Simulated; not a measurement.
Computed with an electronic-structure code on PBE0-D4/def2-TZVP structures; ΔE is electronic, products minus reactants. CCSD(T)/CBS is the MP2 limit (def2-TZVPP, def2-QZVPP) plus CCSD(T) − MP2 in def2-TZVPP, frozen cores. Functionals use def2-TZVPP. Elements past krypton have def2 core potentials. For Se, Sn outer-core shells are correlated without core-valence functions, which leaves a few kJ/mol of doubt a bond. Scalar relativity is left out up to krypton. One conformer a species, not always the lowest.

Reaction (formal exchange of groups at the Se–Si bond): `C[Se][SiH2][Se]C` + `[Cl][SnH3]` → `C[Se][SnH2][Cl]` + `C[Se][SiH3]`

`C[Se][SiH2][Se]C`:

```xyz
13

C     1.934    1.701   -0.498
Se    0.477    0.778   -1.427
Si    0.535   -1.153   -0.229
Se   -1.509   -2.114   -0.244
C    -2.472   -0.663    0.650
H     2.894    1.263   -0.766
H     1.900    2.738   -0.827
H     1.779    1.653    0.578
H     1.450   -2.178   -0.795
H     0.990   -0.788    1.142
H    -3.531   -0.903    0.572
H    -2.180   -0.612    1.697
H    -2.267    0.279    0.147
```

`[Cl][SnH3]`:

Cartesian coordinates in Å:
```
Cl -0.664 -1.104 1.720
Sn 0.057 0.095 -0.148
H -0.731 1.599 -0.073
H -0.407 -0.821 -1.503
H 1.745 0.231 0.004
```

`C[Se][SnH2][Cl]`:

Cartesian coordinates in Å:
```
C 0.648 -1.004 1.199
Se -0.168 -1.503 -0.513
Sn -0.527 0.833 -1.331
Cl -1.881 1.921 0.241
H 0.826 -1.939 1.727
H -0.038 -0.384 1.772
H 1.594 -0.491 1.038
H 0.913 1.743 -1.324
H -1.367 0.824 -2.809
```

`C[Se][SiH3]`:

Z-matrix (Å, degrees):
```
C
Se 1 1.958
H 1 1.088 2 106.4
H 1 1.088 2 110.3 3 118.7
H 1 1.088 2 110.3 3 -118.7
Si 2 2.266 1 96.6 3 179.7
H 6 1.484 2 106.4 1 179.9
H 6 1.487 2 111.1 1 60.1
H 6 1.487 2 111.1 1 -60.3
```

(1) Is it downhill or uphill in electronic energy at CCSD(T)/CBS, and by how much? (An estimate is asked.)

(2) What do these levels give: r2SCAN-D4, ωB97X-V, B2PLYP, PBE, HF/def2-TZVPP, SCS-MP2/def2-QZVPP? (Best estimate.)

Largest T1 diagnostic among the species: 0.012.

Answers

(1) The calculation gave: Downhill: ΔE = -4.4 kcal/mol.

(2) The calculation gave: r2SCAN-D4 -3.3, ωB97X-V -3.2, B2PLYP -4.2, PBE -3.4, HF/def2-TZVPP -5.3, SCS-MP2/def2-QZVPP -4.4 kcal/mol.

In def2-TZVPP, CCSD(T) changes the Hartree–Fock value by +2.3 kcal/mol (the triples alone add +0.2 kcal/mol) and MP2 changes it by +2.2 kcal/mol. The D4 term adds +0.7 kcal/mol with B3LYP and +0.4 kcal/mol with PBE0; it sums over pairs of atoms, weighted by their polarisabilities, and B3LYP, whose exchange is more repulsive, gets the larger term.

B3LYP here is the variant with VWN-RPA as its local correlation; programs differ in this.

Wall times of runs on species here (5 to 13 atoms): PBE0-D4/def2-TZVPP single point (4 runs), 1.1 to 7 s each on 2 to 4 threads, plus one NVIDIA H100 GPU for one of the runs; wB97X-V/def2-TZVPP single point (4 runs), 2.9 to 18 s each on 2 to 4 threads, plus one NVIDIA H100 GPU for one of the runs; PBE0-D4/def2-TZVP relaxation (4 runs), 5.5 to 50 s each on 2 to 4 threads, plus one NVIDIA H100 GPU for one of the runs; PBE0-D4/def2-TZVP vibrational analysis (3 runs), 15 s to 4 min each on 2 to 4 threads. They ran on AMD EPYC 7R13 or Arm Neoverse V2 (where recorded). Some hosts and some GPUs were shared with other jobs. The program was a development build.
